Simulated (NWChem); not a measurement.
System: AlH5S; SMILES of its parts S.[AlH3]

Input file for NWChem:

```
start job
memory heap 200 mb stack 900 mb global 1100 mb
geometry units angstroms noautosym nocenter noautoz
  Al     0.027333    -1.391580     0.012277
  H      1.540231    -1.624565     0.463080
  H     -1.140167    -1.496340     1.095053
  H     -0.345254    -1.573918    -1.530839
  S      0.159972     1.209866     0.047994
  H      0.922229     1.414005    -1.046965
  H     -0.988728     1.504684    -0.596419
end
basis spherical
  * library def2-tzvp
end
dft
  xc xpbe96 cpbe96
  iterations 150
end
tddft
  cis
  ecut -53.0
  nroots 6
  notriplet
end
task tddft energy
```

NWChem printed, in part:

```
             Northwest Computational Chemistry Package (NWChem) 7.3.0
             --------------------------------------------------------

                             Geometry "geometry" -> ""
                             -------------------------

 Output coordinates in angstroms (scale by  1.889725989 to convert to a.u.)

  No.       Tag          Charge          X              Y              Z
 ---- ---------------- ---------- -------------- -------------- --------------
    1 Al                  13.0000     0.02733300    -1.39158000     0.01227700
    2 H                    1.0000     1.54023100    -1.62456500     0.46308000
    3 H                    1.0000    -1.14016700    -1.49634000     1.09505300
    4 H                    1.0000    -0.34525400    -1.57391800    -1.53083900
    5 S                   16.0000     0.15997200     1.20986600     0.04799400
    6 H                    1.0000     0.92222900     1.41400500    -1.04696500
    7 H                    1.0000    -0.98872800     1.50468400    -0.59641900

 Effective nuclear repulsion energy (a.u.)      81.7913729067

  pbe96 is a nonlocal functional; adding pw91lda local functional.

                                 NWChem DFT Module
                                 -----------------

 Summary of "ao basis" -> "ao basis" (spherical)
 ------------------------------------------------------------------------------
       Tag                 Description            Shells   Functions and Types
 ---------------- ------------------------------  ------  ---------------------
 Al                        def2-tzvp                13       37   5s5p2d1f
 H                         def2-tzvp                 4        6   3s1p
 S                         def2-tzvp                13       37   5s5p2d1f

            General Information
            -------------------
          SCF calculation type: DFT
          Wavefunction type:  closed shell.
          No. of atoms     :     7
          No. of electrons :    34
           Alpha electrons :    17
            Beta electrons :    17
          Charge           :     0
          Spin multiplicity:     1
          Use of symmetry is: off; symmetry adaption is: off
          Maximum number of iterations: 150
          AO basis - number of functions:   104
                     number of shells:    46
          Convergence on energy requested:  1.00D-06
          Convergence on density requested:  1.00D-05
          Convergence on gradient requested:  5.00D-04

              XC Information
              --------------
          PerdewBurkeErnzerhof Exchange Functional  1.000
            Perdew 1991 LDA Correlation Functional  1.000 local
           PerdewBurkeErnz. Correlation Functional  1.000 non-local

             Grid Information
             ----------------
          Grid used for XC integration:  medium
          Radial quadrature: Mura-Knowles
          Angular quadrature: Lebedev.
          Tag              B.-S. Rad. Rad. Pts. Rad. Cut. Ang. Pts.
          ---              ---------- --------- --------- ---------
          Al                  1.25       88          10.0       590
          H                   0.35       45          11.0       434
          S                   1.00       88          10.0       590
          Grid pruning is: on
          Number of quadrature shells:   401
          Spatial weights used:  Erf1

      Superposition of Atomic Density Guess
      -------------------------------------

 Sum of atomic energies:        -641.85337122

      Non-variational initial energy
      ------------------------------

 Total energy =    -642.198015
 1-e energy   =   -1051.123146
 2-e energy   =     327.133758
 HOMO         =      -0.345064
 LUMO         =       0.030563

   convergence    iter        energy       DeltaE   RMS-Dens  Diis-err
 ---------------- ----- ----------------- --------- --------- ---------
 d= 0,ls=0.0,diis     1   -643.2605992734 -7.25D+02  4.79D-03  9.16D-01
 d= 0,ls=0.0,diis     2   -643.2873981381 -2.68D-02  3.07D-03  6.78D-02
 d= 0,ls=0.0,diis     3   -643.2921307736 -4.73D-03  1.23D-03  4.76D-02
 d= 0,ls=0.0,diis     4   -643.3003277041 -8.20D-03  2.23D-04  3.10D-04
 d= 0,ls=0.0,diis     5   -643.3003786755 -5.10D-05  6.32D-05  9.80D-05
  Resetting Diis
 d= 0,ls=0.0,diis     6   -643.3003923554 -1.37D-05  1.09D-05  1.24D-06
 d= 0,ls=0.0,diis     7   -643.3003925199 -1.64D-07  5.83D-06  1.92D-07

[...]

                                NWChem TDDFT Module
                                -------------------

            General Information
            -------------------
           No. of orbitals :     208
            Alpha orbitals :     104
             Beta orbitals :     104
        Alpha frozen cores :       0
         Beta frozen cores :       0
     Alpha frozen virtuals :       0
      Beta frozen virtuals :       0
         Spin multiplicity :       1
    Number of AO functions :     104
        Use of symmetry is : off
      Symmetry adaption is : off
         Schwarz screening :  0.10D-07

              XC Information
              --------------
   PerdewBurkeErnzerhof Exchange Functional   1.00
     Perdew 1991 LDA Correlation Functional   1.00 local
    PerdewBurkeErnz. Correlation Functional   1.00 non-local

             TDDFT Information
             -----------------
          Calculation type : Tamm-Dancoff TDDFT
         Wavefunction type : Restricted singlets
          No. of electrons :      34
           Alpha electrons :      17
            Beta electrons :      17
              No. of roots :       6
          Max subspacesize :    5200
            Max iterations :     100
               Target root :       1
           Target symmetry : none
             Energy Cutoff :-0.53D+02
      Symmetry restriction : off
                 Algorithm : Optimal
        Davidson threshold :  0.10D-03

    6 smallest eigenvalue differences (eV)
--------------------------------------------------------
  No. Spin  Occ  Vir  Irrep   E(Occ)    E(Vir)   E(Diff)
--------------------------------------------------------
    1    1    2   18 a       -55.335    -0.060  1504.111
    2    1    2   19 a       -55.335    -0.045  1504.511
    3    1    2   20 a       -55.335    -0.019  1505.220
    4    1    2   21 a       -55.335     0.035  1506.693
    5    1    2   22 a       -55.335     0.039  1506.781
    6    1    2   23 a       -55.335     0.048  1507.034
--------------------------------------------------------

  Entering Davidson iterations
  Restricted singlet excited states

  Iter   NTrls   NConv    DeltaV     DeltaE      Time
  ----  ------  ------  ---------  ---------  ---------
    1      6       0     0.57E-01   0.10+100        3.2
    2     12       3     0.11E-02   0.75E-03        3.2
    3     15       6     0.18E-04   0.30E-07        2.7
  ----  ------  ------  ---------  ---------  ---------
  Convergence criterion met

  Ground state a        -643.300392519882 a.u.

  ----------------------------------------------------------------------------
  Root   1 singlet a             55.275034286 a.u.             1504.1109 eV
  ----------------------------------------------------------------------------
     Transition Moments    X -0.00041   Y  0.00002   Z  0.00010
     Dipole Oscillator Strength                    0.0000066417
     Electric Quadrupole                           0.0000020835
     Magnetic Dipole                               0.0000020134
     Total Oscillator Strength                     0.0000107387

     Occ.    2  a   ---  Virt.   18  a        1.00000
  ----------------------------------------------------------------------------
  Root   2 singlet a             55.290473527 a.u.             1504.5310 eV
  ----------------------------------------------------------------------------
     Transition Moments    X  0.00023   Y  0.00410   Z  0.00013
     Dipole Oscillator Strength                    0.0006214220
     Electric Quadrupole                           0.0001842381
     Magnetic Dipole                               0.0000011614
     Total Oscillator Strength                     0.0008068214

     Occ.    2  a   ---  Virt.   19  a       -0.99897
  ----------------------------------------------------------------------------
  Root   3 singlet a             55.318856750 a.u.             1505.3033 eV
  ----------------------------------------------------------------------------
     Transition Moments    X -0.00033   Y -0.00896   Z  0.00040
     Dipole Oscillator Strength                    0.0029703555
     Electric Quadrupole                           0.0006712392
     Magnetic Dipole                               0.0000035952
     Total Oscillator Strength                     0.0036451899

     Occ.    2  a   ---  Virt.   20  a       -0.99840
  ----------------------------------------------------------------------------
  Root   4 singlet a             55.370290232 a.u.             1506.7029 eV
  ----------------------------------------------------------------------------
     Transition Moments    X  0.00304   Y -0.00015   Z -0.00072
     Dipole Oscillator Strength                    0.0003620232
     Electric Quadrupole                           0.0000505088
     Magnetic Dipole                               0.0001009615
     Total Oscillator Strength                     0.0005134935

     Occ.    2  a   ---  Virt.   21  a        0.99995
  ----------------------------------------------------------------------------
  Root   5 singlet a             55.373625092 a.u.             1506.7936 eV
  ----------------------------------------------------------------------------
     Transition Moments    X -0.00084   Y -0.00049   Z -0.00345
     Dipole Oscillator Strength                    0.0004733127
     Electric Quadrupole                           0.0000663220
     Magnetic Dipole                               0.0001299000
     Total Oscillator Strength                     0.0006695348

[...]
```

Level: PBE/def2-TZVP, restricted-window TDA. The geometry was optimised at B3LYP/6-31G* (spherical d). The quadrupole and magnetic terms of the printed total strengths depend on the origin.
